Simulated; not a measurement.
Method: non-relativistic Kohn-Sham, LB94 model potential, spin-polarised, spherical densities, point nucleus; open shells are filled with parallel spins first (spin-orbit coupling, left out, can overturn this in heavy ions); computed with a radial shooting solver on a logarithmic mesh with Libxc functionals. Response by self-consistent Sternheimer equations with the Hartree and adiabatic LDA kernel. For heavy and open-shell atoms this level of theory can miss by tens of per cent. Estimate the static dipole polarisabilities of Ra3+ ([Hg] 6p5) and Re3+ ([Xe] 4f14 5d4) and the C6 coefficients of the three pairs.

Answer. alpha = 11.54 and 6.587 bohr^3; C6 = 89.92 (Ra3+-Ra3+), 56.46 (Ra3+-Re3+), 35.99 (Re3+-Re3+) hartree bohr^6.

Of two timed runs behind this, the shorter needed 1.3 s of wall time and the longer 1.6 s, on one thread (processor not recorded).
